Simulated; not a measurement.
B(F)3(MeCN) (C2H3BF3N), SMILES CC#N.FB(F)F (of its parts, which are bonded in the computed structure), neutral, multiplicity 1. Atoms are numbered in the order given.

```xyz
10

B      0.4427     1.1492    -0.2403
F      1.7594     0.9071    -0.4055
F      0.0914     1.8175     0.8776
F     -0.2591     1.4360    -1.3560
C     -1.0597    -2.9126     0.6883
C     -0.5666    -1.5797     0.3838
N     -0.1764    -0.5247     0.1427
H     -1.6909    -2.8793     1.5888
H     -0.2123    -3.5914     0.8661
H     -1.6548    -3.2912    -0.1561
```
Charge 0, spin multiplicity 1.

Geometry: B3LYP-D3(BJ)/def2-SVP. The structure was generated by enumeration; whether it is a known compound was not checked.

Two levels are set side by side: PBE-D3(BJ)/def2-SVP and B3LYP-D3(BJ)/def2-SVP. Each level has its own optimised geometry; the coordinates shown are those of the second. Differences are taken from unrounded values.

| quantity | B3LYP-D3(BJ) |
|---|---|
| mean bond length (Å) | 1.309 |
| bond B1–F2 (Å) | 1.349 |
| bond B1–F3 (Å) | 1.349 |
| bond B1–F4 (Å) | 1.349 |
| bond B1–N7 (Å) | 1.825 |
| bond C5–C6 (Å) | 1.453 |
| bond C6–N7 (Å) | 1.150 |
| bond C5–H8 (Å) | 1.100 |
| bond C5–H9 (Å) | 1.100 |
| bond C5–H10 (Å) | 1.100 |

Question: What does PBE-D3(BJ) give, and how far is it from B3LYP-D3(BJ)? (The exact figures need the calculation; the answer reports its results.)

Answer: 
```json
[
 {"quantity": "mean bond length (Å)", "PBE-D3(BJ)": "1.310", "PBE-D3(BJ) minus B3LYP-D3(BJ)": "0.002"},
 {"quantity": "bond B1–F2 (Å)", "PBE-D3(BJ)": "1.363", "PBE-D3(BJ) minus B3LYP-D3(BJ)": "0.014"},
 {"quantity": "bond B1–F3 (Å)", "PBE-D3(BJ)": "1.363", "PBE-D3(BJ) minus B3LYP-D3(BJ)": "0.014"},
 {"quantity": "bond B1–F4 (Å)", "PBE-D3(BJ)": "1.363", "PBE-D3(BJ) minus B3LYP-D3(BJ)": "0.014"},
 {"quantity": "bond B1–N7 (Å)", "PBE-D3(BJ)": "1.768", "PBE-D3(BJ) minus B3LYP-D3(BJ)": "-0.057"},
 {"quantity": "bond C5–C6 (Å)", "PBE-D3(BJ)": "1.450", "PBE-D3(BJ) minus B3LYP-D3(BJ)": "-0.004"},
 {"quantity": "bond C6–N7 (Å)", "PBE-D3(BJ)": "1.162", "PBE-D3(BJ) minus B3LYP-D3(BJ)": "0.012"},
 {"quantity": "bond C5–H8 (Å)", "PBE-D3(BJ)": "1.108", "PBE-D3(BJ) minus B3LYP-D3(BJ)": "0.008"},
 {"quantity": "bond C5–H9 (Å)", "PBE-D3(BJ)": "1.108", "PBE-D3(BJ) minus B3LYP-D3(BJ)": "0.008"},
 {"quantity": "bond C5–H10 (Å)", "PBE-D3(BJ)": "1.108", "PBE-D3(BJ) minus B3LYP-D3(BJ)": "0.008"}
]
```
